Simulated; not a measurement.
Problem. The mean radii <r> (bohr) of the occupied orbitals of an atom or ion are listed with their occupations. Calculated with a radial shooting solver on a logarithmic mesh with Libxc functionals: scalar-relativistic Kohn-Sham, SOGGA, spin-polarised, spherical densities, point nucleus.

| orbital | occ. | <r> |
|---|---|---|
| 1s up | 1 | 0.01553 |
| 1s down | 1 | 0.01553 |
| 2s up | 1 | 0.06537 |
| 2s down | 1 | 0.06537 |
| 2p up | 3 | 0.05968 |
| 2p down | 3 | 0.05968 |
| 3s up | 1 | 0.1687 |
| 3s down | 1 | 0.1687 |
| 3p up | 3 | 0.1711 |
| 3p down | 3 | 0.1711 |
| 3d up | 5 | 0.1551 |
| 3d down | 5 | 0.1551 |
| 4s up | 1 | 0.3701 |
| 4s down | 1 | 0.3701 |
| 4p up | 3 | 0.3955 |
| 4p down | 3 | 0.3955 |
| 4d up | 5 | 0.4143 |
| 4d down | 5 | 0.4143 |
| 4f up | 7 | 0.4289 |
| 4f down | 7 | 0.4286 |
| 5s up | 1 | 0.8071 |
| 5s down | 1 | 0.8065 |
| 5p up | 3 | 0.9158 |
| 5p down | 3 | 0.9147 |
| 5d up | 5 | 1.147 |
| 5d down | 4 | 1.141 |
| 6s up | 1 | 1.908 |
| 6s down | 1 | 1.890 |
| 6p up | 2 | 2.344 |
| 6d up | 1 | 3.484 |

Name the element and its charge. Open shells, if any, are filled with parallel spins first.

Solution. Z = 84, polonium, charge +2: Po2+ in [Xe] 4f14 5d9 6s2 6p2 6d1. The 1s radius gives Z: for a bare nucleus <r> = (2 gamma + 1)/(2Z) with gamma = sqrt(1 - (Z/c)^2), 0.01536 bohr for Z = 84, and screening makes it slightly larger (0.01553 here). The occupations add up to 82, and the charge is Z minus that.

Timing: the run behind this took 0.34 s of wall time on one thread (processor not recorded).
